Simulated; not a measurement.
Sg II, configuration [Rn] 5f14 6d(up 2, down 2) 7s(up 0.75, down 0.25) (fractional occupations, a model configuration).

Method: scalar-relativistic Kohn-Sham, LDA (Slater exchange, Perdew-Wang correlation), spin-polarised, spherical densities, point nucleus; computed with a radial shooting solver on a logarithmic mesh with Libxc functionals.

Energy parts (eV):
part                       energy
total                 -1102452.31
kinetic                1411155.54
electron-nucleus      -2895995.57
Hartree                 398603.30
exchange-correlation    -16215.58

Orbitals (lengths in bohr, moments of r in powers of bohr):
| orbital | occ. | eigenvalue (eV) | <r> | <r^4> | <r^2> |
|---|---|---|---|---|---|
| 1s up | 1 | -166420.5 | 0.01082 | 8.675e-08 | 0.0001688 |
| 1s down | 1 | -166420.5 | 0.01082 | 8.675e-08 | 0.0001688 |
| 2s up | 1 | -32995.80 | 0.04542 | 0.00001098 | 0.002476 |
| 2s down | 1 | -32995.79 | 0.04542 | 0.00001098 | 0.002476 |
| 2p up | 3 | -25600.59 | 0.04467 | 0.00001217 | 0.002456 |
| 2p down | 3 | -25600.59 | 0.04467 | 0.00001217 | 0.002456 |
| 3s up | 1 | -8700.120 | 0.1181 | 0.0003890 | 0.01601 |
| 3s down | 1 | -8700.117 | 0.1181 | 0.0003890 | 0.01601 |
| 3p up | 3 | -6712.952 | 0.1263 | 0.0005387 | 0.01855 |
| 3p down | 3 | -6712.949 | 0.1263 | 0.0005387 | 0.01855 |
| 3d up | 5 | -5386.496 | 0.1160 | 0.0004274 | 0.01570 |
| 3d down | 5 | -5386.493 | 0.1160 | 0.0004274 | 0.01570 |
| 4s up | 1 | -2404.942 | 0.2525 | 0.007385 | 0.07199 |
| 4s down | 1 | -2404.937 | 0.2525 | 0.007385 | 0.07199 |
| 4p up | 3 | -1761.615 | 0.2798 | 0.01142 | 0.08887 |
| 4p down | 3 | -1761.610 | 0.2798 | 0.01142 | 0.08887 |
| 4d up | 5 | -1256.500 | 0.2888 | 0.01391 | 0.09581 |
| 4d down | 5 | -1256.495 | 0.2888 | 0.01391 | 0.09581 |
| 4f up | 7 | -765.6420 | 0.2763 | 0.01325 | 0.08826 |
| 4f down | 7 | -765.6370 | 0.2763 | 0.01325 | 0.08826 |
| 5s up | 1 | -589.9769 | 0.5043 | 0.1125 | 0.2844 |
| 5s down | 1 | -589.9697 | 0.5043 | 0.1125 | 0.2844 |
| 5p up | 3 | -379.3744 | 0.5793 | 0.2007 | 0.3767 |
| 5p down | 3 | -379.3656 | 0.5793 | 0.2007 | 0.3766 |
| 5d up | 5 | -200.7188 | 0.6617 | 0.3665 | 0.4967 |
| 5d down | 5 | -200.7068 | 0.6617 | 0.3665 | 0.4966 |
| 6s up | 1 | -99.2422 | 1.077 | 2.390 | 1.295 |
| 6s down | 1 | -99.2170 | 1.077 | 2.387 | 1.294 |
| 6p up | 3 | -48.2461 | 1.371 | 6.679 | 2.114 |
| 6p down | 3 | -48.1820 | 1.369 | 6.636 | 2.108 |
| 5f up | 7 | -37.4265 | 0.8634 | 1.468 | 0.8855 |
| 5f down | 7 | -37.4055 | 0.8631 | 1.463 | 0.8846 |
| 7s up | 0.75 | -14.0784 | 2.809 | 117.0 | 8.851 |
| 7s down | 0.25 | -13.7821 | 2.814 | 118.7 | 8.893 |
| 6d up | 2 | -11.2602 | 2.209 | 58.53 | 5.717 |
| 6d down | 2 | -11.0444 | 2.203 | 58.32 | 5.689 |

The highest occupied level is 6d down at -11.044 eV. Summed over all electrons, <r^2> = 70.30 bohr^2, which gives a Langevin (diamagnetic) susceptibility term of -55.7 x 10^-6 cm^3/mol. The density falls to 0.001 e/bohr^3 at r = 4.38 bohr. Spin moment in Bohr magnetons: 0.5.

Cost: the run behind this needed 0.53 s (wall time) on one thread (processor not recorded).
